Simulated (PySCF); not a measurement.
# ISCl, singlet: data card

Level of theory: PBE0 in PySCF with I def2-TZVP with ECP28, S def2-TZVP, Cl def2-TZVP; scalar-relativistic core potentials, no spin–orbit coupling; density-fitted integrals.

The structure is a minimum.

```xyz
3
charge 0 multiplicity 1, angstrom
I     0.0000   -0.4577    0.0000
S     1.9786    0.5805    0.0000
Cl   -1.8090    1.1304    0.0000
```

| Item | Value |
| --- | --- |
| Point group | Cs |
| Bond lengths | I–Cl 2.407 Å, I–S 2.234 Å |
| Bond angles | Cl–I–S 111.0° |
| Entropy at 298.15 K and 1 bar | 309.8 J/(mol K) |
| Principal quadrupole moments (Buckingham, traceless) about the centre of mass | -2.69, -1.18, 3.87 D Å |
| Heat capacity Cp at 298.15 K | 53.8 J/(mol K) |
| Lowest empty level | -4.05 eV |
| Enthalpy at 298.15 K above 0 K | 13.48 kJ/mol |
| Dipole moment | 2.30 D |
| Atomisation energy without zero-point energy | 361 kJ/mol |
| Highest occupied level | -6.77 eV |
| Rotational symmetry number | 1 |
| Zero-point energy | 5.3 kJ/mol |
| Principal polarisabilities | 38.4, 54.0, 106.6 bohr³ |
| Rotational constants | 0.2257, 0.06826, 0.05241 cm⁻¹ |

Harmonic modes (masses in u: I 126.904, S 31.972, Cl 34.969):
```csv
symmetry,ω (cm⁻¹),IR (km/mol),μ (u)
a',120,2.3,38.45
a',310,67.2,41.72
a',463,18.9,37.65
```

Charges (e):
| atom | Mulliken | Löwdin | polar tensor | Mayer order to I1 |
| --- | --- | --- | --- | --- |
| I1 | 0.55 | 0.35 | 0.83 | – |
| S2 | -0.31 | -0.23 | -0.30 | 1.66 |
| Cl3 | -0.23 | -0.12 | -0.53 | 0.85 |

Mulliken populations on I1 (electrons outside its core potential): s 3.91, p 10.21, d 10.29, f 0.04.

Counting electrons, iodine keeps 4 of its valence electrons outside its bonds, so the VSEPR class is AX2E2 and the expected shape is bent; with unlike ligands the computed point group is Cs.

Other isomers or separated fragments may lie lower.

The final relaxation and frequency run took 29 s on 4 threads of a shared Arm Neoverse V1 host, with 124 basis functions and 13 gradients; the process peaked at 1.1 GiB.
